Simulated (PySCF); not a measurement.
# Dipole moment and polarisability of `CC(=O)C[P@@]1(=O)C[C@H]1C`

Compound: C6H11O2P.
Numbering: `[CH3:1][C:2](=[O:3])[CH2:4][P@@:5]1(=[O:6])[CH2:7][C@H:8]1[CH3:9]` (hydrogens: H10, H11, H12 on C1; H13, H14 on C4; H15, H16 on C7; H17 on C8; H18, H19, H20 on C9)

Cartesian coordinates in Å at the PBE0-D3(BJ)/def2-SVP level; atoms count from 1:
```
atom  x, y, z in Å
C1     2.7793    0.4632   -0.9634
C2     1.7100    0.8503    0.0161
O3     1.3982    1.9915    0.2551
C4     0.9740   -0.3026    0.6838
P5    -0.2047   -1.0642   -0.4840
O6     0.4331   -1.7778   -1.6349
C7    -1.7228   -1.4956    0.3608
C8    -1.7704   -0.1948   -0.5063
C9    -2.0650    1.1447    0.1170
H10    3.1592    1.3532   -1.4792
H11    3.6046   -0.0404   -0.4343
H12    2.3691   -0.2702   -1.6780
H13    1.6635   -1.1137    0.9672
H14    0.4428    0.0668    1.5706
H15   -1.7766   -1.3680    1.4483
H16   -2.2989   -2.3508   -0.0081
H17   -2.2868   -0.3700   -1.4599
H18   -1.4866    1.3102    1.0370
H19   -3.1345    1.2259    0.3709
H20   -1.8119    1.9623   -0.5731
```

Level: CAM-B3LYP/def2-SVPD (PySCF), static field, nuclei fixed, core orbitals frozen in the response. The polarisability tensor in these axes (au):

```
x   110.50   1.35  -7.38
y     1.35  97.92   3.63
z    -7.38   3.63  84.56
```

Task: Give the principal values, the mean and the anisotropy Δα = √{½[(α1 − α2)² + (α2 − α3)² + (α1 − α3)²]}.

Result: Principal values 81.68, 98.82 and 112.46 au; mean 97.66 au = 14.47 Å³ = 16.10 × 10⁻⁴⁰ C²·m²/J; Δα = 26.71 au (27 % of the mean).

Task: What is the dipole moment, and where does it point?

Result: (-1.25, -0.53, 2.55) D, 2.88 D in size, pointing from the negative to the positive side. Measured along this direction, the outermost atoms are H10 at the negative end and H15 at the positive end.

Task: Rayleigh depolarisation ratio (linearly polarised light, static tensor)?

Result: ρ = 3Δα²/(45ᾱ² + 4Δα²) = 2140.7/(429161 + 2854.3) = 0.00496.

Task: Molar refractivity from α?

Result: Lorentz–Lorenz: R = (4π/3)N_A α = 2.5225 cm³/(mol·Å³) × 14.47 Å³ = 36.5 cm³/mol, in the limit of long wavelengths.

Task: What would n − 1 = 2πNα be for an ideal gas of these molecules at 400 K and 1 atm, electronic part alone?

Result: N = p/kT = 1.8347 × 10¹⁹ cm⁻³, so n − 1 = 2π × N × 14.47 × 10⁻²⁴ cm³ = 1668 × 10⁻⁶ at long wavelengths.

One conformer (not necessarily the lowest) at the PBE0-D3(BJ)/def2-SVP geometry, without solvent, vibrations or thermal averaging.

Timing: the TDDFT CAM-B3LYP/def2-SVPD run behind this (20 atoms in its input) needed 6.7 min on one thread of Intel Xeon 6975P-C, with a peak memory of 1.3 GiB. The host was shared, so the time is rough.
